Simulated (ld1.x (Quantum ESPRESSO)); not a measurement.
**Logarithmic derivatives: polonium (Po), ultrasoft**

ld1.x (Quantum ESPRESSO) 7.5 input, shortened:

```
&input
   title='Po', zed=84., rel=1, dft='PZ', iswitch=3,
   config='[Xe] 4f14 5d10 6s2 6p4'
 /
 &inputp
   pseudotype=3, tm=.true., lloc=-1, rcloc=1.65,
   nlcc=.true., new_core_ps=.true.
 /
6
6S  1  0   2.00   0.00  1.50  1.90  0.0
6S  1  0   0.00  -0.45  1.50  1.90  0.0
6P  2  1   4.00   0.00  1.60  1.95  0.0
6P  2  1   0.00   0.75  1.60  1.95  0.0
5D  3  2  10.00   0.00  0.90  1.15  0.0
5D  3  2   0.00  -2.05  0.90  1.15  0.0
 &test
   configts(1)='5d10 6s2 6p4'
 /
```

The phase is arctan(r·u′/u) with u = r·R(r), unwrapped; energies in Ry, scanned from -4 to 5 Ry. A pole is an energy at which the radial function vanishes at the test radius. The pseudo phase is shifted by a multiple of π to meet the all-electron one at the reference energy, and phase errors are pseudo minus all-electron; the curves can meet again beyond the range given. Levels narrower than the energy grid can be missing from the lists of poles. n/a: not evaluated, since a narrow level or a reset projector energy made the automatic matching unsafe.

```
channel  radius (bohr)  reference energy (Ry)  poles, all-electron  poles, pseudo  unbroken range about the reference energy with phases within 0.05 rad  phase error 1 Ry above the reference energy (rad)
      s           2.15                  -1.26                 1.47           1.46                                                        the whole range                                             -0.000
      p           2.15                  -0.43                 4.06           4.06                                                                    n/a                                                n/a
      d           2.15                  -2.45                -2.12          -2.12                                                        the whole range                                             -0.000
```

Note: ghost states, extra bound levels that the all-electron valence spectrum of the same l lacks: s at -58.9 eV, p at -20.8 eV. A true bound ghost makes a file unfit for plane-wave use.

Phases in the s channel:

| E (Ry) | all-electron | pseudo |
| --- | --- | --- |
| -4.00 | 1.211 | 1.211 |
| -3.76 | 1.183 | 1.183 |
| -3.52 | 1.150 | 1.150 |
| -3.28 | 1.108 | 1.108 |
| -3.04 | 1.054 | 1.054 |
| -2.80 | 0.981 | 0.981 |
| -2.56 | 0.880 | 0.879 |
| -2.32 | 0.732 | 0.731 |
| -2.08 | 0.508 | 0.508 |
| -1.84 | 0.178 | 0.178 |
| -1.60 | -0.237 | -0.237 |
| -1.36 | -0.623 | -0.624 |
| -1.12 | -0.903 | -0.903 |
| -0.88 | -1.088 | -1.088 |
| -0.64 | -1.213 | -1.213 |
| -0.40 | -1.300 | -1.300 |
| -0.16 | -1.365 | -1.365 |
| 0.08 | -1.414 | -1.414 |
| 0.32 | -1.454 | -1.454 |
| 0.56 | -1.486 | -1.486 |
| 0.80 | -1.513 | -1.513 |
| 1.04 | -1.536 | -1.536 |
| 1.28 | -1.556 | -1.557 |
| 1.52 | -1.575 | -1.575 |
| 1.76 | -1.591 | -1.592 |
| 2.00 | -1.607 | -1.608 |
| 2.24 | -1.621 | -1.622 |
| 2.48 | -1.635 | -1.637 |
| 2.72 | -1.649 | -1.650 |
| 2.96 | -1.662 | -1.664 |
| 3.20 | -1.676 | -1.678 |
| 3.44 | -1.689 | -1.692 |
| 3.68 | -1.703 | -1.707 |
| 3.92 | -1.718 | -1.722 |
| 4.16 | -1.733 | -1.739 |
| 4.40 | -1.750 | -1.757 |
| 4.64 | -1.767 | -1.778 |
| 4.88 | -1.787 | -1.801 |

The phases are scanned on a grid, which can step over a narrow ghost, so a range of agreement may be shorter than given.

Cost: the calculation behind this took 3 s of wall time on one thread (processor not recorded).
